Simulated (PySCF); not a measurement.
O3Re, charge +1, singlet, geometry from GFN2-xTB (such geometries of metal compounds can be far from the true shape) (the multiplicity is a formal guess) (core potentials on Re).

PySCF was given this input:
```python
from pyscf import gto, scf, dft

mol = gto.Mole()
mol.atom = '''
    Re    0.09410804   -0.07891784   -0.12125114
    O    -1.30913754   -0.85427840    0.30762000
    O    -0.42814776    1.44831601   -0.50727999
    O     0.85502242    0.14581715    1.33638946
'''
mol.basis = 'def2-tzvp'
mol.ecp = {'Re': 'def2-tzvp'}
mol.charge = 1
mol.verbose = 5
mol.build()

mf = dft.RKS(mol)
mf.xc = 'lda,vwn'
mf = mf.density_fit(auxbasis='def2-universal-jkfit')
mf.kernel()
mf.analyze()
```

Q: What does this run give for the HOMO energy, HOMO-LUMO gap, total energy?

A: 
```json
{
  "HOMO energy": "-15.15 eV",
  "HOMO-LUMO gap": "2.18 eV",
  "total_energy": "-302.0971 Eh"
}
```
